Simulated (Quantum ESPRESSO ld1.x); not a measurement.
The numbers below are computed, except where a source is named.
All-electron atom: the fermium ion Fm85+ in [Ne] 3s2 3p3. Level of theory: Dirac Kohn-Sham, PBEsol, spin-unpolarised, spherical densities, point nucleus; open shells are shared between the two j in proportion to 2j + 1 (ld1.x of Quantum ESPRESSO 7.5).

Normalised radial functions P(r) = r R(r) (large component), r in bohr:

```
   r/bohr * 2p1/2 (the largest magnitude, 4.58, reaches the edge; | marks zero)
 0.001627 |     *
  0.00224 |       *
 0.003085 |         *
 0.004283 |             *
 0.005898 |                  *
 0.008122 |                         *
  0.01119 |                                 *
   0.0154 |                                          *
  0.02121 |                                                  *
  0.02921 |                                                      *
  0.04055 |                                                  *
  0.05585 |                                      *
  0.07691 |                     *
   0.1059 |        *
   0.1459 | *
   0.2009 *
   0.2766 *
    0.384 *
```

2p1/2: eigenvalue -34880 eV, 0 radial nodes, <r> = 0.0391 bohr, 90 % of the charge inside 0.0669 bohr.

Timing: the calculation behind this took 0.56 s of wall time on one thread (processor not recorded).
